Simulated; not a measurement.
## Reading a saddle point

A first-order saddle point of GeSiH$_{6}$Cl, doublet, PBE0-D4/def2-TZVP, with one imaginary mode of 305i cm⁻¹:

Cl1  (-0.023, 0.045, -0.004)
Si2  (0.664, -2.099, 1.023)
Ge3  (-0.661, 2.086, -1.016)
H4  (0.987, -1.836, 2.447)
H5  (1.854, -2.590, 0.286)
H6  (-0.472, -3.046, 0.898)
H7  (-2.111, 2.370, -0.601)
H8  (0.295, 3.170, -0.500)
H9  (-0.535, 1.899, -2.534)
(Å)

Program: an electronic-structure code. Basis: def2-TZVPP and def2-QZVPP. Cores are frozen in the correlated methods; orbitals are unrestricted. Filled d shells of the heavier atoms are correlated. The def2 sets are not built for correlating such inner shells, so the correlated values are less sure here. Extrapolation: Hartree–Fock as exp(−7.88 √X), correlation as X^−2.97.

Which contacts change along the imaginary mode, and what lies on either side? (A judgement: the text doesn't fix the answer.)

By the calculation: The step is SiH₃Cl ([SiH3][Cl]) + GeH₃ → GeH₃Cl ([Cl][GeH3]) + SiH₃, with the molecules in contact on both sides. Shortening one way: Cl1–Ge3; lengthening the same way: Cl1–Si2.
| pair | one side (Å) | saddle (Å) | other side (Å) |
| --- | --- | --- | --- |
| Cl1–Ge3 | 3.98 | 2.37 | 2.16 |
| Cl1–Si2 | 2.05 | 2.47 | 3.87 |

Which side is lower, and how far does the saddle lie above each? (Judge from chemistry; the value comes from the calculation.)

By the calculation: The side with Cl1–Si2 short is lower by 47.6 kJ/mol; the saddle lies 94.5 kJ/mol above it and 46.9 kJ/mol above the other (CCSD(T) at an estimated basis limit (MP2 extrapolated from triple and quadruple zeta, plus CCSD(T) − MP2 in triple zeta); electronic energies).

T1 diagnostic: at most 0.015. ⟨S²⟩ of the unrestricted Hartree–Fock references: 0.75 to 0.79 (a pure state has 0.75). The start structure is not quite a true minimum (one mode of 49i cm⁻¹). The end structure is not quite a true minimum (one mode of 56i cm⁻¹).

Radical steps of this kind take place in plasma deposition and etching.

Labels in which every atom is bracketed show which atoms are joined, not bond orders.

For scale, one of the runs: CCSD(T)/def2-TZVPP, 216 basis functions, launched by `dft run in.yaml --threads 8 --pin off --events-out ev --progress --plain --max-ram 19148MiB`. The run took 2.8 min on 8 CPU threads of an Arm Neoverse V2 (shared host), with 7.8 GiB of host memory at its peak.
